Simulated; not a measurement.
Consider the redistribution: `OB[SiH2][AlH2]` + `[SiH3][SiH2][SiH3]` → `[AlH2][SiH2][SiH2][SiH3]` + `OB[SiH3]`.

Isolated molecules relaxed with PBE0-D4/def2-TZVP; ΔE leaves out vibrations. CCSD(T)/CBS adds triple-zeta CCSD(T) − MP2 to the extrapolated MP2 energy (def2 sets, frozen cores). DFT in def2-TZVPP. One conformer a species, not always the lowest. Close contacts that the SMILES don't draw, and that count in the energies: H···Al 2.01 Å in `[AlH2][SiH2][SiH2][SiH3]`.

Is it downhill or uphill in electronic energy at CCSD(T)/CBS, and by how much? (Estimate.)

Computed: Downhill: ΔE = -2.8 kcal/mol.

What do these levels give: B2PLYP, r2SCAN0, CCSD/def2-SVP, CCSD/def2-TZVPP, MP2/def2-QZVPP, MP2/CBS(def2)? (An estimate is asked.)

The calculation gave: B2PLYP -0.9, r2SCAN0 -2.8, CCSD/def2-SVP -0.6, CCSD/def2-TZVPP -1.6, MP2/def2-QZVPP -2.9, MP2/CBS(def2) -3.0 kcal/mol.

Largest T1 diagnostic among the species: 0.015.

From BLYP to BHLYP (50 % exact exchange), in def2-TZVPP and without D4, ΔE moves by −0.7 kcal/mol. The D4 term adds −2.2 kcal/mol with B3LYP and −1.2 kcal/mol with PBE0; it sums over pairs of atoms, weighted by their polarisabilities, and B3LYP, whose exchange is more repulsive, gets the larger term. At CCSD(T), def2-SVP lies +1.5 kcal/mol from the extrapolated value and def2-TZVPP +0.3 kcal/mol.

B3LYP here is the variant with VWN-RPA as its local correlation; programs differ in this.

Wall times of runs on species here (8 to 13 atoms): CCSD(T)/def2-SVP single point (4 runs), 0.9 to 4 s each; MP2/def2-QZVPP single point (4 runs), 8.5 to 34 s each; PBE0-D4/def2-TZVP relaxation (4 runs), 7.5 to 24 s each; PBE0-D4/def2-TZVP vibrational analysis (4 runs), 52 s to 4 min each. They ran on 2 to 4 threads of various AMD EPYC, Arm Neoverse and Intel Xeon processors. The hosts were shared, and the program was a development build.
